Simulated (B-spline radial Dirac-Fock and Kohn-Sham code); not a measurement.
Bk⁴⁺: non-radiative channels of the N7 vacancy

System: the Bk⁴⁺ ion in the configuration [Rn] 5f7.

The computed values come from a radial atomic solver: independent-particle radiative and Coulomb Auger rates from relativistic LDA hole-state orbitals, with Dirac-Fock energies. Kinetic energies are configuration averages from the vacuum level; the two-hole energies are estimated from single-hole states.

```
transition  kinetic energy (eV)  width (meV)  share (%)
   N7-O1O7                21.52         39.7        6.6
   N7-O3O4                38.80         56.2        9.3
   N7-O3O5                52.21          125       20.7
   N7-O2O7                98.93         36.3        6.0
   N7-O4O5                167.2         11.2        1.9
   N7-O3O7                177.3         64.9       10.8
   N7-O4O7                293.7         56.8        9.4
   N7-O5O7                306.2         76.5       12.7
   N7-O6O7                429.2         26.9        4.5
   N7-O7O7                430.9         28.3        4.7
```

The listed channels hold 87 % of the non-radiative rate. Summed by principal shells, of 0.601 eV in all: NOO 91.5 %, NOP 8.3 %.
